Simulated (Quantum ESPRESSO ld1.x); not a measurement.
Values are calculated unless marked as measured or tabulated.
Input file for ld1.x (Quantum ESPRESSO 7.5):

```
 &input
    zed=96.0,
    iswitch=1,
    rel=0,
    dft='PBESOL',
    config='[Hg] 5f2 6p2 7s0 6d0 7p0',
    verbosity='high',
    prefix='ld1',
    max_out_wfc=37,
    file_charge='ld1.rho',
 /
```

Command: `OMP_NUM_THREADS=1 ld1.x < ld1.in > ld1.out`

It prints (banner and zero overlaps left out):

```
     Program LD1 v.7.5 starts

     --------------------------- All-electron run ----------------------------

     atomic number is 96.00
     dft =PBESOL   lsd =0 sic =0 latt =0  beta=0.20 tr2=1.0E-14
     Exchange-correlation= PBESOL
                           (   1   4  10   8   0   0   0)
     mesh =2023 r(mesh) = 100.65027 a.u. xmin = -7.00 dx = 0.00800
     1 Ry =  13.60569312 eV

     n l     nl                  e(Ry)          e(Ha)          e(eV)
     1 0     1S 1( 2.00)   -8079.482922217   -4039.741461108-109926.9652322
     2 0     2S 1( 2.00)   -1426.241973043    -713.120986521 -19405.0106044
     2 1     2P 1( 6.00)   -1382.491765152    -691.245882576 -18809.7587017
     3 0     3S 1( 2.00)    -375.918473158    -187.959236579  -5114.6313851
     3 1     3P 1( 6.00)    -354.308012586    -177.154006293  -4820.6060903
     4 0     4S 1( 2.00)    -108.103962361     -54.051981181  -1470.8293373
     4 1     4P 1( 6.00)     -97.974585577     -48.987292789  -1333.0121452
     3 2     3D 1(10.00)    -313.893214171    -156.946607085  -4270.7347454
     5 0     5S 1( 2.00)     -34.978757980     -17.489378990   -475.9102469
     5 1     5P 1( 6.00)     -30.878613021     -15.439306511   -420.1249328
     4 2     4D 1(10.00)     -79.040514167     -39.520257083  -1075.4009800
     6 0     6S 1( 2.00)     -14.945950781      -7.472975390   -203.3500198
     5 2     5D 1(10.00)     -23.582189397     -11.791094699   -320.8520321
     4 3     4F 1(14.00)     -52.702970164     -26.351485082   -717.0604387
     5 3     5F 1( 2.00)     -14.720744596      -7.360372298   -200.2859335
     6 1     6P 1( 2.00)     -13.413011535      -6.706505768   -182.4933188
     7 0     7S 1( 0.00)      -8.337384216      -4.168692108   -113.4358911
     6 2     6D 1( 0.00)     -10.790683185      -5.395341592   -146.8147240
     7 1     7P 1( 0.00)      -7.640387011      -3.820193505   -103.9527610

     final scf error:  2.3E-15 reached in  22 iterations

     Etot =  -56705.448953 Ry,  -28352.724477 Ha, -771516.936862 eV

     Ekin =   56694.397173 Ry,   28347.198586 Ha,  771366.569723 eV
     Encl = -133256.478896 Ry,  -66628.239448 Ha,-1813046.758516 eV
     Eh   =   20762.632925 Ry,   10381.316462 Ha,  282490.011999 eV
     Exc  =    -906.000154 Ry,    -453.000077 Ha,  -12326.760069 eV

     normalization and overlap integrals

     s(1S/1S) =  1.000000  <r> =   0.0157  <r2> =    0.0003  r(max) =   0.0105
     s(2S/2S) =  1.000000  <r> =   0.0658  <r2> =    0.0051  r(max) =   0.0563
     s(2P/2P) =  1.000000  <r> =   0.0555  <r2> =    0.0037  r(max) =   0.0436
     s(3S/3S) =  1.000000  <r> =   0.1633  <r2> =    0.0304  r(max) =   0.1519
     s(3P/3P) =  1.000000  <r> =   0.1547  <r2> =    0.0276  r(max) =   0.1425
     s(4S/4S) =  1.000000  <r> =   0.3456  <r2> =    0.1342  r(max) =   0.3301
     s(4P/4P) =  1.000000  <r> =   0.3442  <r2> =    0.1341  r(max) =   0.3275
     s(3D/3D) =  1.000000  <r> =   0.1338  <r2> =    0.0208  r(max) =   0.1112
     s(5S/5S) =  1.000000  <r> =   0.6954  <r2> =    0.5388  r(max) =   0.6674
     s(5P/5P) =  1.000000  <r> =   0.7187  <r2> =    0.5776  r(max) =   0.6836
     s(4D/4D) =  1.000000  <r> =   0.3386  <r2> =    0.1315  r(max) =   0.3121
     s(6S/6S) =  1.000000  <r> =   1.3387  <r2> =    1.9810  r(max) =   1.3069
     s(5D/5D) =  1.000000  <r> =   0.7764  <r2> =    0.6794  r(max) =   0.7230
     s(4F/4F) =  1.000000  <r> =   0.3217  <r2> =    0.1201  r(max) =   0.2639
     s(5F/5F) =  1.000000  <r> =   0.9251  <r2> =    0.9792  r(max) =   0.8217
     s(6P/6P) =  1.000000  <r> =   1.4130  <r2> =    2.2105  r(max) =   1.3712
     s(7S/7S) =  1.000000  <r> =   2.2575  <r2> =    5.6332  r(max) =   2.3063
     s(6D/6D) =  1.000000  <r> =   1.5890  <r2> =    2.8059  r(max) =   1.5460
     s(7P/7P) =  1.000000  <r> =   2.3824  <r2> =    6.2842  r(max) =   2.4392

     ------------------------ End of All-electron run ------------------------
```

Run on one thread of a shared host, so times are rough (Intel(R) Xeon(R) Processor @ 2.60GHz): 0.27 s of CPU time, 1.4 s wall, 22 iterations on 2023 mesh points.
